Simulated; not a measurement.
Values are calculated unless marked as measured or tabulated.
Ar III, 16 electrons, occupied as [Ne] 3s2 3p2 4f2 (not the ground configuration). Code: a radial shooting solver on a logarithmic mesh with Libxc functionals. Model: scalar-relativistic Kohn-Sham, BLYP, spin-polarised, spherical densities, finite nucleus; open shells are filled with parallel spins first; Fermi nuclear charge, rms radius 3.4274 fm.

Unscreened Slater integrals over Kohn-Sham orbitals (hartree). They are taken over the spin-up orbitals.

F0(4f,4f): 0.19586
F2(4f,4f): 0.10502
F4(4f,4f): 0.068982
F6(4f,4f): 0.050644
F0(4f,3p): 0.24910
F2(4f,3p): 0.046623
G2(4f,3p): 0.017394
G4(4f,3p): 0.011339
F0(4f,3s): 0.24955
G3(4f,3s): 0.010725
F0(4f,2p): 0.25068
F2(4f,2p): 0.0047721
G2(4f,2p): 0.00013761
G4(4f,2p): 8.8001e-05
F0(3p,3p): 0.67410
F2(3p,3p): 0.34400
F0(3p,3s): 0.69460
G1(3p,3s): 0.46559
F0(3p,2p): 0.90937
F2(3p,2p): 0.17823
G0(3p,2p): 0.073109
G2(3p,2p): 0.074523
F0(3s,3s): 0.71750
F0(3s,2p): 0.94822
G1(3s,2p): 0.079616
F0(2p,2p): 2.4441
F2(2p,2p): 1.1373

Derived for the open shells (J is the average intra-shell exchange parameter used in DFT+U). 3p: J = F2/5 = 0.06880 hartree; in LS coupling 1D lies 6 F2/25 = 0.08256 hartree above 3P. 4f: F4/F2 = 0.657, F6/F2 = 0.482, J = (286 F2 + 195 F4 + 250 F6)/6435 = 0.008726 hartree.

Run time: the calculation behind this needed 0.17 s of wall time on one thread (processor not recorded).
